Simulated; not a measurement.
Spin polarisation of the 6d3 shell in neutral dubnium. Start: [Rn] 5f14 6d(up 1.5, down 1.5) 7s2; electrons of 6d are moved from spin down to spin up, other shells keep equal spins. Calculated with a radial shooting solver on a logarithmic mesh with Libxc functionals: scalar-relativistic Kohn-Sham, r2SCAN, spin-polarised, spherical densities, finite nucleus; meta-GGA in the generalised Kohn-Sham scheme; Fermi nuclear charge, rms radius of each element as measured or else 0.836 A^(1/3) + 0.57 fm.

| moment (Bohr magnetons) | E - E(0) (eV) | e(6d up) (eV) | e(6d down) (eV) | 7s down minus up (eV) | 5f down minus up (eV) |
|---|---|---|---|---|---|
| 0 | 0.000 | -2.880 | -2.880 | 0.000 | 0.000 |
| 0.75 | -0.096 | -3.119 | -2.605 | 0.413 | 0.073 |
| 1.5 | -0.386 | -3.320 | -2.287 | 0.818 | 0.146 |
| 2.25 | -0.874 | -3.485 | -1.904 | 1.218 | 0.219 |
| 3 | -1.572 | -3.619 | -1.511 | 1.672 | 0.291 |

At moment 3 the spin-polarisation energy is -1.572 eV and the 6d exchange splitting 2.108 eV, that is 0.703 eV per Bohr magneton; E = -I m^2/4 would give I = 0.699 eV.

Run times: 5 timed runs behind this needed 0.42 to 0.45 s of wall time each (median 0.43 s), on one thread (processor not recorded).
